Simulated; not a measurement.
Results of a calculation; reference values are marked as such.
Kinetic energies: the exact non-interacting value of the Kohn-Sham orbitals and orbital-free approximations, in hartree. Species: Al2+ [Ne] 3s1; He [He]; Cn [Rn] 5f14 6d10 7s2; Rn [Rn]. Level of theory: non-relativistic Kohn-Sham, PBE, spin-polarised, spherical densities, point nucleus (a radial shooting solver on a logarithmic mesh with Libxc functionals). Every spin shell is full or empty, so the densities are truly spherical. Functionals are evaluated on that one density, not self-consistently.

functional         Al2+       He       Cn       Rn
exact           240.969  2.85595  40936.4  21865.8
Thomas-Fermi     222.39   2.5348    39245    20883
LC94             241.33   2.8432    40953    21874
APBEK            241.65   2.8415    40958    21879
revAPBEK         242.63   2.8667    41005    21908
Perdew 92        239.83   2.8527    40685    21724
Thakkar          241.00   2.8523    40583    21694
PG1              306.74   4.3170    45399    24505
DePristo-Kress   241.07   2.8442    40855    21825
Ernzerhof        241.67   2.9439    40754    21766

Timing: 4 timed runs behind this took 0.08 to 0.33 s of wall time each, on one thread (processor not recorded).
